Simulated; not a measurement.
A set of 12 reactions (substitution), with CCSD(T)/CBS values in kJ/mol:

```
                                                                                 reaction     ΔE
                                                         `FCCCF` + CH₃OH → `COCCF` + `CF`   52.0
                                        `CCC[SiH2]O` + `[AsH3]` → `O[SiH2]C[AsH2]` + `CC`  -28.6
                                     `[BH2][AlH][O]C` + `BCO` → `BCOC` + `[BH2][AlH][OH]`  -23.7
         `O=C[SiH2][SiH2][SiH3]` + `[GeH3][SeH]` → `O=C[Se][GeH3]` + `[SiH3][SiH2][SiH3]`  -26.6
                       `CC(C)C(C)C(C)C` + `[OH][Zn][SH]` → `C[S][Zn][OH]` + `CCC(C)C(C)C`   21.6
                                    `C=N[CH2][GaH][OH]` + NH₃ → `N[CH2][GaH][OH]` + `C=N`   49.8
                             `C=N/C(O)=N\C` + `[SiH3][SeH]` → `C[Se][SiH3]` + `C=NC(=N)O`  -24.0
                             `[CH3][AlH][SiH2]S` + `CB(O)S` → `CSB(C)O` + `[AlH2][SiH2]S`   55.6
                                      `BNCC` + `C[Si](O)(F)Cl` → `CCO[Si](C)(F)Cl` + `BN`   18.3
                                           `C=C(S)[SiH2]Cl` + HI → `C=C(S)I` + `[SiH3]Cl`   52.6
                                     `ClC1=C(Cl)[SiH2]1` + H–F → `FC1=C(Cl)[SiH2]1` + HCl   41.7
`C[SiH](F)N[SiH](O)O` + `[NH2][Al]([F])[SH]` → `C[S][Al]([NH2])[F]` + `O[SiH](O)N[SiH2]F`   74.4
```

Calculated with an electronic-structure code (gas phase, PBE0-D4/def2-TZVP geometries, no zero-point term in ΔE). CCSD(T)/CBS adds triple-zeta CCSD(T) − MP2 to the extrapolated MP2 energy (def2 sets, frozen cores). This one scheme is used for every species. DFT in def2-TZVPP. B3LYP here is the variant with VWN-RPA as its local correlation; programs differ in this. def2 core potentials past Kr. For As, Ga, Ge, I, Se outer-core shells are correlated without core-valence functions, which leaves a few kJ/mol of doubt a bond. Scalar relativity is left out up to krypton. One conformer a species, not always the lowest. Close contacts that the SMILES don't draw, and that count in the energies: O···B 1.68 Å in `BCO`.

Q: Give the mean, mean absolute and largest difference (level minus CCSD(T)/CBS, kJ/mol) for: r2SCAN-D4, PBE0-D4, B3LYP-D4, ωB97M-V, B2PLYP, PBE, r2SCAN, PBE0, HF/def2-TZVPP, SCS-MP2/def2-TZVPP, CCSD(T)/def2-TZVPP, MP2/def2-QZVPP, SCS-MP2/def2-QZVPP, HF/CBS(def2). (Estimate.)

A: Computed: 
| level | mean | mean absolute | largest |
| --- | --- | --- | --- |
| r2SCAN-D4 | -1.0 | 4.9 | -12.7 |
| PBE0-D4 | -0.4 | 3.1 | -7.4 |
| B3LYP-D4 | -2.9 | 4.3 | -9.9 |
| ωB97M-V | -0.1 | 3.7 | -13.3 |
| B2PLYP | -2.6 | 3.3 | -8.9 |
| PBE | -2.9 | 5.9 | -13.9 |
| r2SCAN | -1.5 | 4.8 | -13.3 |
| PBE0 | -1.3 | 3.9 | -11.2 |
| HF/def2-TZVPP | -5.7 | 9.9 | -27.4 |
| SCS-MP2/def2-TZVPP | -1.5 | 1.8 | -3.8 |
| CCSD(T)/def2-TZVPP | 0.0 | 2.1 | -6.2 |
| MP2/def2-QZVPP | 0.6 | 3.8 | 11.8 |
| SCS-MP2/def2-QZVPP | -1.5 | 2.0 | -5.3 |
| HF/CBS(def2) | -5.8 | 10.0 | -28.1 |

The largest T1 diagnostic in the set is 0.016, for `[OH][Zn][SH]` (customary mark 0.02).

CCSD(T)/CBS is a level of theory with its own doubt, and the functionals carry their triple-zeta basis error, so these figures describe this set and don't rank the functionals.

Wall times of runs on species here (2 to 26 atoms): PBE0-D4/def2-TZVPP single point (48 runs), 0.15 to 14 s each on 2 to 6 threads, plus one NVIDIA H100 GPU for 5 of the runs; r2SCAN-D4/def2-TZVPP single point (48 runs), 0.5 to 17 s each on 2 to 6 threads, plus one NVIDIA H100 GPU for 5 of the runs; wB97M-V/def2-TZVPP single point (48 runs), 0.55 to 26 s each on 2 to 6 threads, plus one NVIDIA H100 GPU for 5 of the runs; CCSD(T)/def2-QZVPP single point (11 runs), 0.75 s to 4.8 min each on 2 threads; PBE0-D4/def2-TZVP relaxation (48 runs), 0.65 s to 2.3 min each on 2 to 6 threads, plus one NVIDIA H100 GPU for 5 of the runs; PBE0-D4/def2-TZVP vibrational analysis (33 runs), 1.2 s to 4 min each on 2 to 4 threads. They ran on various AMD EPYC, Arm Neoverse and Intel Xeon processors (where recorded). Some hosts and some GPUs were shared with other jobs. The program was a development build.
